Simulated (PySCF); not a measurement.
**Ionisation energy of Mt⁸⁶⁺ by level of theory**

Mt⁸⁶⁺ [Ar] 3d5 (6S) → Mt⁸⁷⁺ [Ar] 3d4 (5D), as a difference of total energies. All numbers are calculated (PySCF 2.14, scalar relativity by spin-free X2C-1e, in an even-tempered Gaussian basis (16 s from 33 bohr⁻², ratio 2.5; 13 p from 43 bohr⁻², ratio 2.5; 7 d from 43 bohr⁻², ratio 2.5; 4 f from 160 bohr⁻², ratio 2.7; 3 g from 240 bohr⁻², ratio 2.7)). Correlated levels: outer shells: [Ne] frozen; virtual orbitals above 40 to 60 times the deepest correlated orbital energy dropped. The calculations carry no spin-orbit coupling.

```csv
method,ionisation energy (eV)
UHF,12759.6
LDA,12750.6
PBE,12750.4
PBE0,12753.2
r2SCAN,12754.8
TPSSh,12749.8
MN15,12742.3
MP2 (outer shells),12760.0
SCS-MP2 (outer shells),12759.5
```

Spin-orbit coupling is strong in these open shells (close to jj coupling). The scalar numbers leave it out and a first-order estimate fails, so it can dominate the gap to the real levels.

Breit and QED terms and the two-electron picture change are absent.

For comparison: 12530 ± 240 eV (theoretical estimate listed by NIST; NIST Atomic Spectra Database, ionization energies).
